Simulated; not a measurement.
Valence configurations of Ra II (all share [Rn]). All-electron calculation, non-relativistic Kohn-Sham, LDA (Slater exchange, Perdew-Wang correlation), spin-unpolarised, spherical densities, point nucleus; relativity is left out, which matters for an element this heavy. Program: a radial shooting solver on a logarithmic mesh with Libxc functionals. Energies are relative to 7s1; eigenvalues in eV.

valence  E (eV)   e(5f)   e(6d)   e(7p)   e(7s)
7s1       0.000       -       -       -  -7.191
7p1       2.225       -       -  -5.408       -
6d1      -0.141       -  -6.267       -       -
5f1       2.109  -2.784       -       -       -

NIST lists [Rn] 7s1 as the ground configuration; this level of theory puts 6d1 lower, by 0.141 eV. The energies are those of spherical spin-averaged densities, not of single terms. Relativity is left out, which favours d and f over s occupation in heavy atoms.

Time and hardware: 4 timed runs behind this needed 0.17 to 0.2 s of wall time each, on one thread (processor not recorded).
